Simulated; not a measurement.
Reactions of ClH₃O₂Sn (`[OH][SnH]([OH])[Cl]`).

Isolated molecules relaxed with PBE0-D4/def2-TZVP; ΔE leaves out vibrations. CBS: MP2 limit from def2 TZ/QZ plus the TZ coupled-cluster correction, frozen cores. This one scheme is used for every species, atoms too. Functionals use def2-TZVPP. Open shells (•) are unrestricted, without spin–orbit coupling. Spin–orbit coupling would lower the free atoms: a little for Cl, O; strongly for Sn. Elements past krypton have def2 core potentials. Bonds to Br, Sb, Sn are less sure, by a few kJ/mol each and by 10 to 20 or more in all where they break to atoms, as the def2 sets lack core-valence functions. Scalar relativity is left out up to krypton. Each species was taken in one conformer, which may not be the lowest.

```tsv
reaction	CCSD(T)/CBS(def2) (eV)
`[OH][SnH]([OH])[Cl]` + HBr → `[OH][SnH]([OH])[Br]` + HCl	-0.15
`[OH][SnH]([OH])[Cl]` + H₂ → `[OH][SnH2][OH]` + HCl	?
`[OH][SnH]([OH])[Cl]` → `[OH]`• + `[OH][SnH][Cl]`•	4.23
`[OH][SnH]([OH])[Cl]` → HCl + `[OH][Sn][OH]`	0.52
`[OH][SnH]([OH])[Cl]` + `[SbH3]` → `[OH][SnH2][Cl]` + `[OH][SbH2]`	0.41
`[OH][SnH]([OH])[Cl]` + `F[SiH3]` → `[OH][SnH]([Cl])[SiH2]F` + H₂O	0.12
`[OH][SnH]([OH])[Cl]` → Cl• + 3 H• + 2 O• + Sn•	?
`[OH][SnH]([OH])[Cl]` + CH₄ → `[CH3][SnH]([OH])[OH]` + HCl	?
`[OH][SnH]([OH])[Cl]` + CH₃OH → `C[O][SnH]([OH])[Cl]` + H₂O	-0.01
`[OH][SnH]([OH])[Cl]` + `[CH3][Al]([OH])[SiH2]F` → `[OH][SnH]([Cl])[SiH2]F` + `[CH3][Al]([OH])[OH]`	-1.39
```

Task: Fill in the missing values. (Best estimate.)

Result: the program gave: `[OH][SnH]([OH])[Cl]` + H₂ → `[OH][SnH2][OH]` + HCl: +0.85 eV; `[OH][SnH]([OH])[Cl]` → Cl• + 3 H• + 2 O• + Sn•: +23.06 eV; `[OH][SnH]([OH])[Cl]` + CH₄ → `[CH3][SnH]([OH])[OH]` + HCl: +1.12 eV.

Largest T1 diagnostic: 0.018, for `[OH][Sn][OH]`.

Wall times of runs on species here (2 to 11 atoms): PBE0-D4/def2-TZVPP single point (21 runs), 0.05 to 7.5 s each on 2 to 4 threads; PBE0-D4/def2-TZVP vibrational analysis (19 runs), 0.15 s to 1.8 min each on 2 to 4 threads, plus one NVIDIA H100 GPU for one of the runs. They ran on various AMD EPYC and Arm Neoverse processors (where recorded). Some hosts and some GPUs were shared with other jobs. The program was a development build.
